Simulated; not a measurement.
All-electron atom: Pu4+ in [Rn] 5f4 (the NIST ground configuration). Calculated with a radial shooting solver on a logarithmic mesh with Libxc functionals: scalar-relativistic Kohn-Sham, LDA (Slater exchange, VWN5 correlation), spin-polarised, spherical densities, point nucleus; open shells are filled with parallel spins first (spin-orbit coupling, left out, can overturn this in heavy ions).

Radial electron density D(r) = 4 pi r^2 rho(r):

```
   r/bohr * D(r) (the largest magnitude, 182, reaches the edge; | marks zero)
 0.001317 |          *
 0.001785 |              *
 0.002419 |                    *
 0.003253 |                          *
 0.004408 |                                 *
 0.005974 |                                      *
 0.008032 |                                        *
  0.01089 |                                       *
  0.01475 |                                    *
  0.01999 |                                    *
  0.02688 |                                             *
  0.03643 |                                                      *
  0.04937 |                                                    *
  0.06638 |                                            *
  0.08997 |                                                *
   0.1219 |                                                     *
   0.1652 |                                      *
   0.2222 |                                  *
   0.3011 |                                      *
   0.4081 |                      *
   0.5486 |            *
   0.7435 |          *
    1.008 |     *
    1.366 |   *
    1.836 | *
    2.488 *
    3.373 *
    4.534 *
```

D(r) has 4 maxima, at r = 0.00823, 0.0411, 0.115, 0.282 bohr, and minima at 0.0166, 0.0725, 0.202 bohr, inside which lie 1.83, 10.82, 30.11 electrons.

Time and hardware: the calculation behind this needed 0.51 s (wall time) on one thread (processor not recorded).
